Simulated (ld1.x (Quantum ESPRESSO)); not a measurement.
# Es (Z = 99), TM: configuration errors across variants

einsteinium (Es), norm-conserving Troullier–Martins (Kleinman–Bylander form), made with ld1.x (Quantum ESPRESSO) 7.5 (LDA (PZ), fully relativistic). Core [Xe] 4f14 5d10 5f10, reference 6s2 6p6 6d1 7s2 7p0. Waves: 6p (bound): rc 2.35 bohr; 6d (bound): rc 3.00 bohr; 6s (bound): rc 1.20 bohr. Local part: the s channel. Core correction: none.

Open shells are filled in proportion to 2j + 1 (rel_dist='average').

Occupied shells without a wave of their own: 7s. They enter only through the test configuration that unscreens the potential.

All-electron excitation energies from the reference (eV): (1) 6s2 6p6 6d1 7s1 7p0 7.742; (2) 6s2 6p6 6d1 7s0 7p0 21.469; (3) 6s2 6p6 6d0 7s0 7p0 40.677; (4) 6s2 6p6 6d0 7s2 7p1 1.085; (5) 6s2 6p5 6d1 7s2 7p0 34.306; (6) 6s1 6p6 6d1 7s2 7p0 67.656; (7) 6s2 6p6 6d2 7s0 7p0 10.505.

For the base: The 7s level has no wave, so the channel is fitted at the deeper level alone: the likely source of the large errors.

1 further variants failed, have other tests or too few solved ones, and are left out.

A true bound ghost makes a file unfit for plane-wave use even where its test errors are small: the radial tests pick states by their node count and pass the ghost by.

The file “all radii scaled by about 0.84 (s 1.00, p 1.98, d 2.52 bohr)” misses its own reference levels by 0.7 eV. The file “all radii scaled by about 1.38 (s 1.66, p 3.24, d 4.14 bohr)” misses its own reference levels by 0.4 eV.

Errors AE − PS in meV (a dash: test not solved or not reliable):

```csv
change,(1),(2),(3),(4),(5),(6),(7),bound ghosts
base,-105,-249,-407,+37,-277,-478,-180,p1/2
"all radii scaled by about 0.84 (s 1.00, p 1.98, d 2.52 bohr)",-930,-2484,-3468,+15,-76,-134,-1781,p1/2
"all radii scaled by about 1.08 (s 1.30, p 2.54, d 3.24 bohr)",-85,-198,-332,+48,-295,-472,-142,p1/2
"all radii scaled by about 1.17 (s 1.40, p 2.74, d 3.50 bohr)",-104,-248,-386,+59,-310,-471,-175,p1/2
"all radii scaled by about 1.22 (s 1.46, p 2.86, d 3.66 bohr)",-148,-362,-525,+66,-316,-474,-255,p1/2
"all radii scaled by about 1.30 (s 1.56, p 3.06, d 3.90 bohr)",-286,-717,-979,+72,-309,-475,-511,p1/2
"all radii scaled by about 1.38 (s 1.66, p 3.24, d 4.14 bohr)",-451,-1146,-1498,+78,-305,-488,-821,p1/2
```

**Question.** Give the same row for: all radii scaled by about 0.90 (s 1.08, p 2.12, d 2.72 bohr).

**Answer.** -224, -555, -826, +19, -244, -474, -400; bound ghosts: p1/2.

Time and hardware: 8 timed runs behind this took 2.3 to 2.5 s of wall time each (median 2.4 s), on one thread (processor not recorded).
